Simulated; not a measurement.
Question: Species: Bh4+. Configuration: [Rn] 5f14 6d3. Method: scalar-relativistic Kohn-Sham, PBEsol, spin-unpolarised, spherical densities, finite nucleus; Fermi nuclear charge, rms radius 5.97 fm (estimated from 0.836 A^(1/3) + 0.57 fm); computed with a radial shooting solver on a logarithmic mesh with Libxc functionals. Some entries of the table are withheld. Estimate them.

| orbital | occ. | eigenvalue (hartree) | <r^2> (bohr^2) | <1/r> (bohr^-1) |
|---|---|---|---|---|
| 1s | 2 | -6242.015 | 0.0001650 | 166.8 |
| 2s | 2 | -1243.921 | 0.002413 | 39.40 |
| 2p | 6 | -964.6621 | 0.002397 | 29.46 |
| 3s | 2 | -329.9800 | 0.01560 | (1) |
| 3p | 6 | -254.9104 | 0.01808 | 11.50 |
| 3d | 10 | -204.7054 | 0.01533 | 10.43 |
| 4s | 2 | -92.65946 | 0.06999 | 6.228 |
| 4p | 6 | -68.31188 | 0.08635 | 5.190 |
| 4d | 10 | -49.18749 | (2) | 4.661 |
| 4f | 14 | -30.74657 | 0.08548 | 4.313 |
| 5s | 2 | -23.88401 | 0.2756 | 2.928 |
| 5p | 6 | -15.89198 | 0.3640 | 2.434 |
| 5d | 10 | -9.09801 | 0.4774 | 2.064 |
| 6s | 2 | -5.12364 | 1.226 | 1.285 |
| 6p | 6 | -3.12344 | 1.912 | 0.9953 |
| 5f | 14 | -2.87210 | 0.8036 | 1.580 |
| 6d | 3 | (3) | 3.716 | 0.6977 |

Answer: 
(1) 3s <1/r> (bohr^-1): 14.21
(2) 4d <r^2> (bohr^2): 0.09310
(3) 6d eigenvalue (hartree): -1.55362

The run behind this took 0.2 s (wall time) on one thread (processor not recorded).
